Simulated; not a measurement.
**Nudged elastic band run: AsH$_{4}$Si, charge -1**

Input file:

```yaml
crystal:
  periodic: [false, false, false]
  atoms:
    - { symbol: Si, position_ang: [0.005668, -1.232229, 0.44905] }
    - { symbol: As, position_ang: [-0.036266, 1.126832, -0.406659] }
    - { symbol: H, position_ang: [1.094051, -1.599756, -0.591285] }
    - { symbol: H, position_ang: [-1.142391, -1.621785, -0.516538] }
    - { symbol: H, position_ang: [1.132004, 1.647851, 0.453158] }
    - { symbol: H, position_ang: [-1.053066, 1.679086, 0.612285] }
total_charge: -1
basis:
  gaussian: { orbitals: def2-SVPD }
hamiltonian:
  xc: b3lyp
  dispersion: d4
neb:
  order_check: false
  images: 5
  f_tol: 0.03
  max_iterations: 60
  initial_path: idpp
  final_atoms:
    - { symbol: Si, position_ang: [0.40005272, -1.15129597, -0.70540612] }
    - { symbol: As, position_ang: [-0.2662961, 1.22616358, -0.38070092] }
    - { symbol: H, position_ang: [0.53052788, -1.51772842, 0.78722882] }
    - { symbol: H, position_ang: [-1.07894154, -1.59205689, -0.78719324] }
    - { symbol: H, position_ang: [1.12556841, 1.76554446, -0.00929317] }
    - { symbol: H, position_ang: [-0.71091137, 1.26937224, 1.09537563] }
```

Launched with:

```bash
$ dft run input.yaml --threads 2 --pin off --max-ram 3072MiB --backend cpu --events-out ev --progress --plain --runs-dir out
```

Output, in part (warnings, iteration lines, the closing report on the highest movable image, with atoms numbered from 0):

```
NEB end point (image 0): max|allowed force component| = 9.225e-4 eV/Å (the criterion of neb.relax_end_points is 1.000e-2)
NEB end point (image 6): max|allowed force component| = 1.071e-2 eV/Å (the criterion of neb.relax_end_points is 1.000e-2)
NEB iter   1: max|band force component| = 1.069e0 eV/Å  barrier→ = 1.7446 eV  barrier← = 1.7536 eV  Δτ_max = 0.2000 Å  (172 SCF iters)
NEB iter   2: max|band force component| = 5.938e-1 eV/Å  barrier→ = 1.5420 eV  barrier← = 1.5511 eV  Δτ_max = 0.1935 Å  (141 SCF iters)
NEB iter   3: max|band force component| = 1.067e0 eV/Å  barrier→ = 1.3580 eV  barrier← = 1.3670 eV  CI = image 3  Δτ_max = 0.1409 Å  (143 SCF iters)
NEB iter   4: max|band force component| = 3.751e-1 eV/Å  barrier→ = 1.4133 eV  barrier← = 1.4223 eV  CI = image 3  Δτ_max = 0.1978 Å  (136 SCF iters)
NEB iter   5: max|band force component| = 3.413e-1 eV/Å  barrier→ = 1.3675 eV  barrier← = 1.3765 eV  CI = image 3  Δτ_max = 0.1985 Å  (136 SCF iters)
NEB iter   6: max|band force component| = 2.824e-1 eV/Å  barrier→ = 1.3396 eV  barrier← = 1.3486 eV  CI = image 3  Δτ_max = 0.1997 Å  (138 SCF iters)
NEB iter   7: max|band force component| = 1.548e-1 eV/Å  barrier→ = 1.3270 eV  barrier← = 1.3360 eV  CI = image 3  Δτ_max = 0.1978 Å  (140 SCF iters)
NEB iter   8: max|band force component| = 4.626e-1 eV/Å  barrier→ = 1.3238 eV  barrier← = 1.3328 eV  CI = image 3  Δτ_max = 0.1007 Å  (131 SCF iters)
NEB iter   9: max|band force component| = 9.313e-2 eV/Å  barrier→ = 1.3236 eV  barrier← = 1.3326 eV  CI = image 3  Δτ_max = 0.0460 Å  (125 SCF iters)
NEB iter  10: max|band force component| = 3.564e-2 eV/Å  barrier→ = 1.3235 eV  barrier← = 1.3325 eV  CI = image 3  Δτ_max = 0.0106 Å  (121 SCF iters)
NEB iter  11: max|band force component| = 1.939e-2 eV/Å  barrier→ = 1.3235 eV  barrier← = 1.3325 eV  CI = image 3  Δτ_max = 0.0000 Å  (235 SCF iters)
Total energy: -68775.19839062 eV, -2527.4419233516 hartree
Atom 0 at    -0.053113    -1.022833    -0.360833 Å, force     0.003793    -0.002217     0.004773 eV/Å
Atom 1 at    -0.433691     1.208234    -0.036851 Å, force     0.000734     0.006915     0.003073 eV/Å
Atom 2 at     0.959377    -1.880887     0.318481 Å, force    -0.002726     0.000559    -0.002177 eV/Å
Atom 3 at    -0.938621    -1.651941    -1.375964 Å, force    -0.000335    -0.002483    -0.002394 eV/Å
Atom 4 at     0.961425     1.910396    -0.052146 Å, force     0.000065    -0.000521    -0.002958 eV/Å
Atom 5 at    -0.495378     1.437029     1.507323 Å, force    -0.001531    -0.002253    -0.000317 eV/Å
Dipole moment:    -0.089189     0.696850     0.128197 e Å
```

The forces met the threshold. Beside the main top the profile has a ripple of under 15 meV (maxima at images 1, 3), which may be a very shallow well or noise. Neighbouring images differ by up to 1.3 eV, so the band resolves the path poorly. A vibrational analysis at the climbing image gives one clearly imaginary mode, 807i cm⁻¹: a first-order saddle point. Limits of this set-up: the dipole of an ion depends on the origin.

Final band (atoms are numbered from 1 in the order of the input):

```json
{"image": "0", "path coordinate (Å)": "0.00", "energy (kcal/mol)": "0.0", "height of Si1 over the plane of its neighbours (Å)": "-0.98"}
{"image": "1", "path coordinate (Å)": "1.32", "energy (kcal/mol)": "0.4", "height of Si1 over the plane of its neighbours (Å)": "-0.96"}
{"image": "2", "path coordinate (Å)": "2.64", "energy (kcal/mol)": "0.2", "height of Si1 over the plane of its neighbours (Å)": "-0.95"}
{"image": "3", "path coordinate (Å)": "3.96", "energy (kcal/mol)": "30.5", "height of Si1 over the plane of its neighbours (Å)": "0.00"}
{"image": "4", "path coordinate (Å)": "4.39", "energy (kcal/mol)": "13.8", "height of Si1 over the plane of its neighbours (Å)": "0.49"}
{"image": "5", "path coordinate (Å)": "4.83", "energy (kcal/mol)": "1.0", "height of Si1 over the plane of its neighbours (Å)": "0.85"}
{"image": "6", "path coordinate (Å)": "5.27", "energy (kcal/mol)": "-0.2", "height of Si1 over the plane of its neighbours (Å)": "0.93"}
```

Time of the run: 100 s on 2 threads of Arm Neoverse V1, on a shared host, peak memory 0.19 GiB.
